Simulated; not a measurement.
All-electron atom: neutral chromium in [Ar] 3d5 4s1. Calculated with a radial shooting solver on a logarithmic mesh with Libxc functionals: non-relativistic Kohn-Sham, PW91, spin-polarised, spherical densities, point nucleus; open shells are filled with parallel spins first.

X-ray form factor f0, the Fourier transform of the density (f0(0) = 24):

| sin(theta)/lambda (1/angstrom) | f0 (electrons) |
|---|---|
| 0.05 | 23.353 |
| 0.1 | 21.809 |
| 0.15 | 19.990 |
| 0.2 | 18.194 |
| 0.25 | 16.499 |
| 0.3 | 14.928 |
| 0.4 | 12.229 |
| 0.5 | 10.192 |
| 0.6 | 8.759 |
| 0.8 | 7.096 |
| 1 | 6.135 |
| 1.25 | 5.133 |
| 1.5 | 4.184 |
| 2 | 2.694 |

Run time: the calculation behind this took 0.15 s of wall time on one thread (processor not recorded).
